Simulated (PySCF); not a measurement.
C$_{3}$ (SMILES [C]=C=[C]), singlet, geometry from GFN2-xTB; DF-MP2/cc-pVDZ in PySCF.

Starting point, a job that works:

The PySCF input:
```python
from pyscf import gto, scf, mp

mol = gto.M(
    atom='''
C    -1.284376    0.093413    0.007729
C    -0.000519   -0.008575    0.008267
C     1.284894   -0.084838   -0.015995
''',
    basis='cc-pvdz',
    charge=0,
    spin=0,
    verbose=4,
)

mf = scf.RHF(mol)
mf = mf.density_fit(auxbasis='def2-universal-jkfit')
mf.kernel()

pt = mp.MP2(mf, frozen=3)
pt.kernel()
print('E(MP2) = %.10f' % pt.e_tot)
```

It converges to -113.69625 Eh.

Edit:
```diff
-pt = mp.MP2(mf, frozen=3)
+pt = mp.MP2(mf)
 pt.kernel()
+pt.frozen = 3
 print('E(MP2) = %.10f' % pt.e_tot)
```

Question: Predict the outcome of the edited job.

Answer: frozen was set behind kernel(). The run ends without an error, but with the wrong result: -113.70245 Eh against -113.69625 Eh for the correct input (-3.90 kcal/mol). Signs: MP2 correlation energy -0.3371 Eh in place of -0.3309 Eh.

Edit:
```diff
-pt = mp.MP2(mf, frozen=3)
-pt.kernel()
+pt = mp.MP2(mf)
+pt.kernel(3)
 print('E(MP2) = %.10f' % pt.e_tot)
```

Question: What does the program do after this edit?

Answer: The core count was passed to kernel() in place of the constructor. The run ends without an error, but with the wrong result: -113.70245 Eh against -113.69625 Eh for the correct input (-3.90 kcal/mol). Signs: MP2 correlation energy -0.3371 Eh in place of -0.3309 Eh.

Edit:
```diff
-pt = mp.MP2(mf, frozen=3)
+pt = mp.MP2(mf, frozen=[1, 2, 3])
 pt.kernel()
```

Question: What does the program do after this edit?

Answer: The frozen orbitals were listed from 1, but PySCF counts from 0. The run ends without an error, but with the wrong result: -113.64465 Eh against -113.69625 Eh for the correct input (32.37 kcal/mol). Signs: MP2 correlation energy -0.2793 Eh in place of -0.3309 Eh.

Edit:
```diff
-pt = mp.MP2(mf, frozen=3)
+pt = mf.MP2(frozen=3)
 pt.kernel()
```

Question: Predict the outcome of the edited job.

Answer: frozen was passed through mf.MP2(...) on a density-fitted mean field. The run ends without an error, but with the wrong result: -113.70245 Eh against -113.69625 Eh for the correct input (-3.90 kcal/mol). Signs: MP2 correlation energy -0.3371 Eh in place of -0.3309 Eh.
